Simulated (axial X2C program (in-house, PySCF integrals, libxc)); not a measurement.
**How long does DsC⁺ take?**

A bond scan computed with an in-house all-electron X2C program for linear molecules (integrals from PySCF). Basis: Ds dyall-cv3z [14s16p12d9f4g], C dyall-v3z [7s6p2d1f] (cores contracted in-house).

Input file and command:
```json
{"zs": [110, 6], "q": 1, "bas": ["dyall-cv3z", "dyall-v3z"], "levels": ["PBE0", "HF", "PBEsol"], "cc": true, "r0": 1.83, "thr": -2.0, "nmax": 90, "npts": 10, "nst": 2, "ntry": 6}
```
```bash
python so2c_b.py task.json out
```

Keys: zs atomic numbers; q charge; bas basis sets; levels methods; cc coupled cluster on or off; r0 starting distance in Å; thr threshold in hartree for freezing inner shells (an s shell follows its p shell); nmax most natural virtual spinors; npts points on the curve; nst determinants followed; ntry starts of the search. HF also brings MP2.

Hardware: 1 thread of Arm Neoverse V2 (shared host).

Wall time of one point of each curve, integrals apart:

```
Hamiltonian                                level  points  seconds a point
  spin-free                                 PBE0      10              1.1
  spin-free                                   HF      10              1.3
  spin-free  CCSD(T) (13 electrons, 90 virtuals)       7              7.6
  spin-free                               PBEsol      10             0.49
         2c                                 PBE0      10              2.1
         2c                                   HF      10              3.2
         2c  CCSD(T) (13 electrons, 90 virtuals)       7               12
         2c                               PBEsol      10             0.56
```

The rest:

Search with its distance optimisation 79 s, atoms 68 s, whole task 370 s. Coupled cluster runs on the points near the minimum only. The program drops outer points, and coupled cluster, when its time limit (not in the input) nears; MP2, further determinants and curves that did not converge are not in the table.
